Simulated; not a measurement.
Total energies of GaCp* (C10H15Ga) from the program at PBE-D4/def2-TZVP, gas phase (1 Eh = 27.2114 eV = 2625.5 kJ/mol). The reference geometry is relaxed at PBE-D4/def2-SVP.

```csv
state,geometry,energy (Eh)
charge 0 singlet,reference,-2314.32334
charge 1 doublet,reference,-2314.04882
charge -1 doublet,reference,-2314.28426
free Ga atom (doublet),–,-1924.51515
free C atom (triplet),–,-37.79597
free H atom (doublet),–,-0.49962
```

Problem. Work out the vertical ionisation energy to the doublet.

Solution. E(charge 1 doublet) − E(charge 0 singlet) = -2314.04882 − (-2314.32334) = 0.27452 Eh = 7.47 eV. For comparison, −ε of the highest occupied level is 5.06 eV at this level, 2.41 eV less.

Problem. Work out the vertical electron affinity, to the doublet.

Solution. E(charge 0 singlet) − E(charge -1 doublet) = -2314.32334 − (-2314.28426) = -0.03908 Eh = -1.06 eV; negative, so the extra electron isn't bound. The basis lacks diffuse functions, which makes affinities too small.

Problem. Give the fundamental gap IE − EA, the Mulliken electronegativity (IE + EA)/2 and the hardness (IE − EA)/2.

Solution. From the values in Eh: IE − EA = 0.27452 − (-0.03908) = 0.31360 Eh = 8.53 eV; (IE + EA)/2 = 3.20 eV; (IE − EA)/2 = 4.27 eV. The HOMO–LUMO gap of the same run is 4.31 eV, 4.22 eV smaller than the fundamental gap.

Problem. What is the binding energy per atom against free atoms?

Solution. Atoms: 1 × (-1924.51515) + 10 × (-37.79597) + 15 × (-0.49962) = -2309.96915 Eh. Binding: -2309.96915 − (-2314.32334) = 4.35419 Eh = 118.48 eV, or 4.56 eV for each of 26 atoms (no zero-point energy, no counterpoise term).

At PBE-D4/def2-TZVP the gap within one spin of the charge 1 doublet nearly closes, so an electron or hole may be smeared out by delocalisation error. At PBE-D4/def2-TZVP the highest occupied level of the charge -1 doublet lies above zero (up to 2.98 eV). By energy differences it is unbound by 1.06 eV (vertical, to the charge 0 singlet, at PBE-D4/def2-TZVP) and held by the finite basis.

Time and hardware: 3 timed runs behind this (PBE-D4/def2-TZVP single point; inputs of 26 atoms) took 12 s to 1.7 min of wall time each, on 4 threads of Arm Neoverse V2. Launch command: `dft run in.yaml --threads 4 --pin off --events-out ev --progress --plain --max-ram 6963MiB`. The hosts were shared, and the program was a development build.
